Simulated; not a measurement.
Values are calculated unless marked as measured or tabulated.
Species: Ar. Configuration: [Ne] 3s2 3p4 3d2 (not the ground configuration).

Level of theory: scalar-relativistic Kohn-Sham, BLYP, spin-polarised, spherical densities, finite nucleus; open shells are filled with parallel spins first; Fermi nuclear charge, rms radius 3.4274 fm (a radial shooting solver on a logarithmic mesh with Libxc functionals).

Energy parts (hartree):
| part | energy |
|---|---|
| total | -528.34574 |
| kinetic | 531.18496 |
| electron-nucleus | -1254.45595 |
| Hartree | 225.57785 |
| exchange-correlation | -30.65259 |

Orbitals (lengths in bohr, moments of r in powers of bohr; <r^-3> diverges for s and p1/2; r(max) is where P^2 peaks; r(90%) holds 90 % of the orbital's charge):
\begin{tabular}{lrrrrrr}
orbital & occ. & eigenvalue (hartree) & r(max) & <r^-3> & r(90%) & <1/r> \\ \hline
1s up & 1 & -115.2198 & 0.05606 & - & 0.153 & 17.69 \\
1s down & 1 & -115.2040 & 0.05606 & - & 0.153 & 17.70 \\
2s up & 1 & -11.34700 & 0.3383 & - & 0.647 & 3.555 \\
2s down & 1 & -11.32951 & 0.3384 & - & 0.646 & 3.555 \\
2p up & 3 & -8.89716 & 0.2801 & 127.4 & 0.623 & 3.459 \\
2p down & 3 & -8.87430 & 0.2803 & 127.4 & 0.623 & 3.458 \\
3s up & 1 & -1.25497 & 1.154 & - & 2.03 & 1.030 \\
3s down & 1 & -1.14785 & 1.153 & - & 2.06 & 1.026 \\
3p up & 3 & -0.71161 & 1.241 & 12.05 & 2.36 & 0.8995 \\
3p down & 1 & -0.61132 & 1.246 & 11.74 & 2.43 & 0.8855 \\
3d up & 2 & -0.02825 & 1.821 & 0.2837 & 7.54 & 0.4004 \\
4s up & 0 & -0.10363 & 3.897 & - & 7.16 & 0.2753 \\
4p up & 0 & -0.03984 & 5.409 & 0.5189 & 10.4 & 0.1908 \\
\end{tabular}

The highest occupied level is 3d up at -0.769 eV. The configuration is held as typed, so some empty levels lie below it. Spin moment in Bohr magnetons: 4.

Timing: the calculation behind this took 0.25 s on one thread (processor not recorded).
